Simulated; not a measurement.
Values are calculated unless marked as measured or tabulated.
Ta, 73 electrons, occupied as [Xe] 4f14 5d2 6s2 6p1 (not the ground configuration). Level of theory: scalar-relativistic Kohn-Sham, B86b exchange with PBE correlation, spin-polarised, spherical densities, finite nucleus; open shells are filled with parallel spins first (spin-orbit coupling, left out, can overturn this in heavy ions); Fermi nuclear charge, rms radius 5.3507 fm (a radial shooting solver on a logarithmic mesh with Libxc functionals).

Local quantities along the radius. ELF = 1/(1 + alpha^2) is the electron localisation function; alpha = (tau - tau_W)/tau_unif compares the Pauli kinetic energy density with that of the uniform gas (summed over spins). tau is taken from the large components.

```
   r/bohr * ELF (the largest magnitude, 0.999, reaches the edge; | marks zero)
 0.000689 |                                                      *
0.0009489 |                                                      *
 0.001296 |                                                      *
 0.001785 |                                                      *
 0.002458 |                                                      *
 0.003386 |                                                      *
 0.004625 |                                                      *
  0.00637 |                                                      *
 0.008772 |                                                     *
  0.01208 |                                                  *
   0.0165 |                                       *
  0.02273 |                     *
   0.0313 |                   *
   0.0431 |                                  *
  0.05888 |                                        *
  0.08109 |                           *
   0.1117 |                   *
   0.1538 |                                    *
   0.2101 |                                  *
   0.2893 |             *
   0.3984 |                                  *
   0.5487 |                                   *
   0.7496 |                    *
    1.032 |                        *
    1.422 |                             *
    1.958 |            *
    2.675 |                 *
    3.683 |                                *
    5.072 |                       *
    6.985 |       *
    9.543 |*
    13.14 *
```

On this mesh the ELF has minima near r = 0.027, 0.11, 0.29, 0.88, 2.3 bohr, which separate the shells, and maxima near 0.059 (0.74), 0.18 (0.73), 0.47 (0.71), 1.2 (0.56), 3.7 (0.60).

Time and hardware: the run behind this needed 0.37 s (wall time) on one thread (processor not recorded).
